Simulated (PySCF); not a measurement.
**Removing the step error of a finite difference**

System: HFSSn, singlet, at a GFN2-xTB geometry (such geometries of metal compounds can be far from the true shape) (core potentials on Sn), atoms displaced at random by about 0.08 Å a coordinate. Level: HF/def2-SVP, gradient run with PySCF. Sums are taken with unrounded values, so a last digit can differ.

Central differences of the energy along y of atom 2 gave a gradient component of -0.045549 Eh/bohr at step 0.05 and -0.045034 Eh/bohr at step 0.2 (atomic units).

Q: Extrapolate to zero step.

A: The leading error of a symmetric difference goes as h², so A(h) = A0 + c h². Then c = (-0.045034 - (-0.045549))/(0.2² - 0.05²) = 0.0137 (atomic units) and A0 = -0.045549 - c × 0.05² = -0.045583 Eh/bohr. The analytic value from the same program and level is -0.045584 Eh/bohr: the smaller step missed it by 0.000034, the extrapolation by 0.000000.
